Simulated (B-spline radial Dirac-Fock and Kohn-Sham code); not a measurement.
# Th: non-radiative channels of the N2 vacancy

System: the free thorium atom, [Rn] 6d2 7s2.

The computed values come from a radial finite-basis atomic code: one-electron (LDA, Dirac) transition rates at Dirac-Fock energies. Kinetic energies are configuration averages from the vacuum level; the two-hole energies are estimated from single-hole states.

| transition | kinetic energy (eV) | width (meV) | share (%) |
| --- | --- | --- | --- |
| N2-N4N6 | 72.35 | 1440 | 10.7 |
| N2-N4N7 | 78.35 | 3370 | 25.1 |
| N2-N5N6 | 107.2 | 705 | 5.3 |
| N2-N4O1 | 128.0 | 728 | 5.4 |
| N2-N4O2 | 191.8 | 585 | 4.4 |
| N2-N5O2 | 229.1 | 479 | 3.6 |
| N2-N4O3 | 239.5 | 756 | 5.6 |
| N2-N4O4 | 337.1 | 412 | 3.1 |
| N2-N4O5 | 343.9 | 622 | 4.6 |
| N2-N7O2 | 574.9 | 602 | 4.5 |

Coster-Kronig rates are the weakest part of this model and often come out 1.5 to 2.5 times too large. Super-Coster-Kronig decay this fast strains the one-particle picture, and such widths tend to come out too large. The listed channels hold 72 % of the non-radiative rate. Summed by principal shells, of 13.4 eV in all: NNO 45.9 %, NNN 44.6 %, NNP 6.0 %, NOO 2.6 %, NOP 0.6 %, NNQ 0.3 %.
